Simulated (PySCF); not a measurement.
Compound: W(NHMe2)(CO)5, C7H7NO5W (singlet state).
Structure used (PBE0-D3(BJ)/def2-SVP), in Å, numbered top down from 1:
```xyz
21
C7H7NO5W angstrom
W      0.1392    0.1564   -1.1191
N      0.1376    0.1360    1.2364
C      0.5950   -1.1230    1.8288
C     -1.1158    0.5891    1.8434
H      0.8460    0.8414    1.4399
H      1.5722   -1.3968    1.4106
H     -0.1190   -1.9204    1.5810
H      0.6761   -1.0533    2.9283
H     -1.0335    0.6687    2.9419
H     -1.3970    1.5667    1.4304
H     -1.9144   -0.1256    1.6036
C      0.1805    0.2309   -3.1109
O      0.2022    0.2801   -4.2618
C      2.1968    0.1734   -1.1183
O      3.3437    0.1732   -1.1627
C     -1.9159    0.1072   -1.2305
O     -3.0570    0.0739   -1.3439
C      0.0903    2.2135   -1.0891
O      0.0540    3.3603   -1.1182
C      0.1620   -1.8973   -1.2507
O      0.1702   -3.0384   -1.3686
```

Computed at PBE0/pcSseg-1 (def2-TZVP on W) (PySCF, non-relativistic but for the core potentials past Kr), with Q(14N) = 0.02044 b, Q(17O) = −0.0256 b: N2, 14N (I = 1): χzz = -3.629 MHz, η = 0.173; O13, 17O (I = 5/2): χzz = 0.467 MHz, η = 0.025; O15, 17O (I = 5/2): χzz = 1.335 MHz, η = 0.271; O17, 17O (I = 5/2): χzz = 1.345 MHz, η = 0.360; O19, 17O (I = 5/2): χzz = 1.339 MHz, η = 0.248.

(1) Find the zero-field quadrupole resonance frequencies of 14N at N2.

(2) Find the zero-field quadrupole resonance frequencies of 17O at O13.

(3) Where would the pure quadrupole (NQR) lines of 17O at O15 fall for the rigid, isolated species?

(4) Where would the pure quadrupole (NQR) lines of 17O at O17 fall for the rigid, isolated species?

(5) Find the zero-field quadrupole resonance frequencies of 17O at O19.

## Answers

(1) From ν± = (3/4)|χ|(1 ± η/3) and ν0 = |χ|η/2: ν+ 2.878 MHz, ν− 2.565 MHz, ν0 0.313 MHz (nitrogen bonded to 2 C, W and H).

(2) From the eigenvalues of H = χ/[4I(2I − 1)] × [3Iz² − I(I + 1) + η(Ix² − Iy²)], steps between neighbouring levels, labelled as for η = 0: ±1/2↔±3/2 0.070 MHz, ±3/2↔±5/2 0.140 MHz (oxygen bonded to C).

(3) From the eigenvalues of H = χ/[4I(2I − 1)] × [3Iz² − I(I + 1) + η(Ix² − Iy²)], steps between neighbouring levels, labelled as for η = 0: ±1/2↔±3/2 0.216 MHz, ±3/2↔±5/2 0.395 MHz (oxygen bonded to C).

(4) From the eigenvalues of H = χ/[4I(2I − 1)] × [3Iz² − I(I + 1) + η(Ix² − Iy²)], steps between neighbouring levels, labelled as for η = 0: ±1/2↔±3/2 0.228 MHz, ±3/2↔±5/2 0.394 MHz (oxygen bonded to C).

(5) From the eigenvalues of H = χ/[4I(2I − 1)] × [3Iz² − I(I + 1) + η(Ix² − Iy²)], steps between neighbouring levels, labelled as for η = 0: ±1/2↔±3/2 0.214 MHz, ±3/2↔±5/2 0.397 MHz (oxygen bonded to C).

In a crystal, neighbours and librations shift these lines. Atoms past krypton carry effective core potentials; spin–orbit coupling is left out. With a basis this small, the couplings can be 20 % off.

Time and hardware: the PBE0/pcSseg-1 W:def2-TZVP NMR shielding run behind this (21 atoms in its input) took 67 s (wall time) on 2 threads of AMD EPYC 7R43, with a peak memory of 2.5 GiB. The host was shared, so the time is rough.
